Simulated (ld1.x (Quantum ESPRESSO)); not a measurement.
## PBE TM dataset for lawrencium (Lr), fully relativistic all-electron reference.

```
Element                 : Lr (Z = 103)
Generator               : ld1.x (Quantum ESPRESSO) 7.5
Type                    : norm-conserving Troullier–Martins (Kleinman–Bylander form)
Functional              : PBE
Relativity              : fully relativistic
Frozen core             : [Xe] 4f14 5d10 6s2
Valence charge          : 23
Reference configuration : 5f14 6p6 6d0 7s1 7p2
Partial waves           : 6p (bound): rc 1.70 bohr; 6d (bound, empty): rc 2.90 bohr; 5f (bound): rc 1.15 bohr; 7s (bound): rc 2.25 bohr
Local potential         : the s channel
Core correction         : none
```

Open shells are filled in proportion to 2j + 1 (rel_dist='average').

Occupied shells without a wave of their own: 7p. They enter only through the test configuration that unscreens the potential.

All-electron outer shells of the reference configuration (PBE, scalar-relativistic, ld1.x):

| shell | level (eV) | outermost node (bohr) | outermost maximum (bohr) |
| --- | --- | --- | --- |
| 5d | -162.48 | 0.36 | 0.64 |
| 6s | -75.59 | 0.62 | 1.07 |
| 6p | -34.20 | 0.72 | 1.32 |
| 5f | -16.20 | 0.35 | 0.76 |
| 7s | -7.61 | 1.39 | 2.76 |
| 6d | -4.24 | 0.86 | 1.97 |
| 7p | -2.57 | 1.83 | 4.12 |

Results:

```json
{"Ghost test": "no extra level below or beside the all-electron valence levels (p1/2, p3/2, d3/2, d5/2, f5/2, f7/2, s tested) (spherical-Bessel basis up to 400 Ry, 20 bohr box)", "Largest excitation error": "+1945 meV (all-electron minus pseudo) for 5f13 6p6 6d0 7s0 7p0, out of 7 test configurations"}
```

The potential misses its own reference levels by up to 0.7 eV.

Generation and tests took about 3.4 s on one core of a shared server CPU.
